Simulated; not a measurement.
`C[CH2][Al]([OH])[F]` + H₂Se → `[OH][Al]([F])[CH2][SeH]` + CH₄  (substitution at a C–C bond)

Computed with an electronic-structure code on PBE0-D4/def2-TZVP structures; ΔE is electronic, products minus reactants. CCSD(T)/CBS is the MP2 limit (def2-TZVPP, def2-QZVPP) plus CCSD(T) − MP2 in def2-TZVPP, frozen cores. This one scheme is used for every species. Functionals use def2-TZVPP. For Se outer-core shells are correlated without core-valence functions, which leaves a few kJ/mol of doubt a bond. Scalar relativity is left out up to krypton. One conformer a species, not always the lowest. Close contacts that the SMILES don't draw, and that count in the energies: Se···Al 2.74 Å in `[OH][Al]([F])[CH2][SeH]`.

CCSD(T)/CBS gives -5.7 kcal/mol.

(1) Another level gave -2.6 kcal/mol. Which?
A. BLYP-D4/def2-TZVPP
B. r2SCAN-D4/def2-TZVPP
C. HF/def2-TZVPP
D. LDA (SPW92)/def2-TZVPP

(2) What do rigid-rotor, harmonic-oscillator terms from PBE0-D4/def2-TZVP frequencies (298.15 K, 1 bar) make of the CCSD(T)/CBS value? (Estimate.)

Largest T1 diagnostic among the species: 0.011.

Results:

(1) C. HF/def2-TZVPP -2.6, r2SCAN-D4 -6.7, LDA (SPW92) -4.3, BLYP-D4 -5.5 kcal/mol.

(2) The program gave: ΔZPE = +0.7 kcal/mol, ΔH = -4.8 kcal/mol, ΔS = -22 J/(mol·K), ΔG = -3.3 kcal/mol. Modes under 50 cm⁻¹ make the entropy rough.

Leaving LDA and LC-ωPBE aside and taking each functional with its dispersion term where it has one, the values, not all of them listed here, spread over 3.2 kcal/mol, from r2SCAN-D4 to CAM-B3LYP-D4. LDA lies +1.0 kcal/mol from PBE without D4. The D4 term adds −1.1 kcal/mol with B3LYP and −0.5 kcal/mol with PBE0; it sums over pairs of atoms, weighted by their polarisabilities, and B3LYP, whose exchange is more repulsive, gets the larger term.

B3LYP here is the variant with VWN-RPA as its local correlation; programs differ in this.

CCSD(T)/CBS has its own doubt, a few kJ/mol and more with outer-core shells, so smaller differences from it don't rank the levels.

Wall-clock times of runs on species here (3 to 11 atoms): BLYP-D4/def2-TZVPP single point (4 runs), 0.25 to 2.3 s each; LC-wPBE/def2-TZVPP single point (2 runs), 0.72 to 3.3 s each; PBE0-D4/def2-TZVP relaxation (4 runs), 0.85 to 50 s each; CCSD(T)/def2-TZVPP single point (4 runs), 0.55 s to 3.6 min each. They ran on 2 to 4 threads of various AMD EPYC and Arm Neoverse processors (where recorded). Some hosts were shared, so the times are rough. The program was a development build.
